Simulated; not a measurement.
Cm I, 96 electrons, occupied as [Rn] 5f5 6d1 7s2 7p2 (not the ground configuration).

All-electron calculation, scalar-relativistic Kohn-Sham, SCAN, spin-unpolarised, spherical densities, finite nucleus; meta-GGA in the generalised Kohn-Sham scheme; Fermi nuclear charge, rms radius 5.8153 fm. Program: a radial shooting solver on a logarithmic mesh with Libxc functionals.

Energy parts (eV):
part                       energy
total                  -849077.61
kinetic                1016126.09
electron-nucleus      -2163547.37
Hartree                 312229.32
exchange-correlation    -13885.66

Orbitals (lengths in bohr, moments of r in powers of bohr; <r^-3> diverges for s and p1/2; r(max) is where P^2 peaks):
\begin{tabular}{lrrrr}
orbital & occ. & eigenvalue (eV) & r(max) & <r^-3> \\ \hline
1s & 2 & -128854.3 & 0.007508 & - \\
2s & 2 & -24549.59 & 0.04516 & - \\
2p & 6 & -20087.53 & 0.03908 & 57080 \\
3s & 2 & -6316.731 & 0.1281 & - \\
3p & 6 & -5086.011 & 0.1319 & 14090 \\
3d & 10 & -4082.321 & 0.1083 & 1500 \\
4s & 2 & -1674.072 & 0.2849 & - \\
4p & 6 & -1271.349 & 0.3062 & 3792 \\
4d & 10 & -887.7296 & 0.3090 & 371.9 \\
4f & 14 & -491.5414 & 0.2666 & 84.50 \\
5s & 2 & -395.0371 & 0.5854 & - \\
5p & 6 & -267.8815 & 0.6519 & 940.5 \\
5d & 10 & -138.7796 & 0.7279 & 77.80 \\
6s & 2 & -68.6258 & 1.217 & - \\
6p & 6 & -36.6946 & 1.446 & 164.3 \\
5f & 5 & -20.4952 & 0.9037 & 9.704 \\
7s & 2 & -8.3687 & 2.875 & - \\
6d & 1 & -8.0864 & 1.941 & 7.588 \\
7p & 2 & -2.8792 & 3.986 & 16.47 \\
\end{tabular}

The highest occupied level is 7p at -2.879 eV. Summed over all electrons, <r^2> = 123.5 bohr^2, which gives a Langevin (diamagnetic) susceptibility term of -97.8 x 10^-6 cm^3/mol.

Timing: the run behind this needed 0.23 s on one thread (processor not recorded).
